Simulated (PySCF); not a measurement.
# Spectroscopy problems

Calculated, not measured (PySCF): NMR shieldings at PBE0/pcSseg-1/GIAO, GFN2-xTB geometry. Rapidly exchanging positions averaged, in vacuum, one conformer, non-relativistic.

Scale: 1H (σ = 31.72 ppm), 13C (σ = 186.93 ppm) against TMS (reference shieldings calculated alike). Splittings of carbon signals by F and P are missing where no couplings were computed. Where no couplings were computed, multiplicities follow the n + 1 count of equivalent neighbours, and m marks all less simple cases (inequivalent or close neighbours, rings, F or P nearby). Shifts are as computed. Against solution values, carbons near 30 ppm lie about +3 ppm off and those near 130 ppm about +5 ppm; carbons on Cl a further +6 ppm. Of 1211 compounds with measured shifts, 218 miss one by over three times the rms of a fit or turn the order of signals round; such compounds aren't used in these exercises. Carbons bonded to Cl come out too deshielded.

(1) C5H7ClN2Si. 1H NMR (300 MHz, computed): δ 7.01 (s, 1H), 6.88 (m, 1H), 6.78 (m, 1H), 5.70 (m, 1H), 5.03 (s, 3H). 13C{1H} NMR (computed): δ 143.8 (C), 141.4 (CH), 133.1 (C), 128.4 (CH), 121.9 (CH2). Give a structure.

(2) C6H11P. 1H NMR (500 MHz, computed): δ 2.54 (m, 1H), 1.59 (m, 2H), 1.52 (m, 2H), 1.38 (m, 2H), 1.19 (m, 2H), 1.11 (m, 2H). 13C{1H} NMR (computed): δ 44.3, 36.6, 33.1, 27.6. Identify the compound.

Results:

(1) `C=Cc1c(Cl)ncn1[SiH3]`. Rings plus π bonds: 4 (1 ring in the answer). 5 carbon signals for 5 carbons: no two carbons are equivalent. Carbon types of the structure: 2 × C, 2 × CH, 1 × CH2, leaving 3 H on heteroatoms. δC 143.8: aromatic carbon bearing chlorine. δC 141.4: aromatic CH between two ring heteroatoms. δC 128.4: alkene CH; an sp2 carbon of a C=C bond. δC 121.9: terminal =CH2 carbon; the olefinic region.

This is the structure that produced the data.

(2) SMILES C1CP2CCC1C2. 4 carbon signals for 6 carbons: some carbons are equivalent by symmetry or fast rotation. Carbon types of the structure: 1 × CH, 5 × CH2, which accounts for all hydrogens. δC 44.3: sp3 CH in a ring; aliphatic region, no heteroatom directly attached. δC 36.6, 27.6: sp3 CH2 bonded to P. δC 33.1: sp3 CH2 in a ring; a saturated carbon with 2 carbon neighbours and no heteroatom attached. δH 1.59, 1.19, 1.11: hydrogen on an sp3 CH2 bonded to P.

The data come from this structure; uniqueness wasn't tested.

Timing: of two timed runs behind this (PBE0/pcSseg-1 NMR shielding; inputs of 16 to 18 atoms), the shorter took 25 s of wall time and the longer 79 s, on one thread of Arm Neoverse N1 or Arm Neoverse V1. The hosts were shared, so the times are rough.
